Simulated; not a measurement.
Hs III, 106 electrons, occupied as [Rn] 5f14 6d4.5 7s1.5 (fractional occupations, a model configuration).

Method: Dirac Kohn-Sham, BLYP, spin-unpolarised, spherical densities, finite nucleus; open shells are shared between the two j in proportion to 2j + 1; Fermi nuclear charge, rms radius 5.97 fm (estimated from 0.836 A^(1/3) + 0.57 fm); computed with a radial shooting solver on a logarithmic mesh with Libxc functionals.

Energy parts (hartree):
part                        energy
total                  -42861.8442
kinetic                 58848.6633
electron-nucleus      -116461.7775
Hartree                 15405.0365
exchange-correlation     -653.7664

Orbitals (lengths in bohr, moments of r in powers of bohr; r(max) is where P^2 peaks; r(90%) holds 90 % of the orbital's charge):
orbital,occ.,eigenvalue (hartree),r(max),r(90%),<r^4>,small-component weight
1s1/2,2,-6376.214,0.005810,0.0199,7.872e-08,1.88e-01
2s1/2,2,-1273.196,0.03715,0.0695,9.691e-06,4.59e-02
2p1/2,2,-1238.380,0.02481,0.0589,5.155e-06,4.64e-02
2p3/2,4,-913.7439,0.03611,0.0759,0.00001385,3.60e-02
3s1/2,2,-337.8691,0.1064,0.169,0.0003470,1.61e-02
3p1/2,2,-321.0261,0.09709,0.161,0.0002824,1.61e-02
3p3/2,4,-243.2048,0.1191,0.192,0.0005760,1.30e-02
3d3/2,4,-216.7520,0.09030,0.171,0.0003494,1.29e-02
3d5/2,6,-202.8473,0.09579,0.179,0.0004207,1.22e-02
4s1/2,2,-94.76286,0.2355,0.351,0.006580,6.19e-03
4p1/2,2,-86.63113,0.2299,0.349,0.006393,6.11e-03
4p3/2,4,-64.79547,0.2706,0.407,0.01186,4.91e-03
4d3/2,4,-52.07976,0.2566,0.405,0.01141,4.69e-03
4d5/2,6,-48.41874,0.2674,0.420,0.01329,4.43e-03
4f5/2,6,-31.69014,0.2198,0.405,0.01129,4.08e-03
4f7/2,8,-30.63023,0.2244,0.412,0.01212,3.97e-03
5s1/2,2,-24.01758,0.4721,0.687,0.09898,2.28e-03
5p1/2,2,-20.46793,0.4778,0.707,0.1098,2.18e-03
5p3/2,4,-14.41115,0.5557,0.826,0.2050,1.70e-03
5d3/2,4,-9.23129,0.5784,0.899,0.2852,1.46e-03
5d5/2,6,-8.35734,0.6013,0.938,0.3375,1.36e-03
5f5/2,6,-2.38657,0.6644,1.21,0.9585,9.13e-04
5f7/2,8,-2.22127,0.6781,1.24,1.072,8.73e-04
6s1/2,2,-4.55426,0.9559,1.45,1.958,6.25e-04
6p1/2,2,-3.35848,1.013,1.58,2.764,5.33e-04
6p3/2,4,-2.22755,1.214,1.94,6.179,3.61e-04
6d3/2,1.8,-0.91625,1.508,2.72,23.53,1.93e-04
6d5/2,2.7,-0.83137,1.596,2.90,30.28,1.70e-04
7s1/2,1.5,-0.88715,2.231,3.57,69.88,1.06e-04
7p1/2,0,-0.63181,2.580,4.23,136.4,7.56e-05
7p3/2,0,-0.49738,3.159,5.05,280.8,5.32e-05

The highest occupied level is 6d5/2 at -22.623 eV. The density falls to 0.001 e/bohr^3 at r = 4.05 bohr. Summed over all electrons, <r^2> = 63.01 bohr^2, which gives a Langevin (diamagnetic) susceptibility term of -49.9 x 10^-6 cm^3/mol. The electron density at the nucleus is 2.461e+07 e/bohr^3.

The run behind this took 0.21 s of wall time on one thread (processor not recorded).
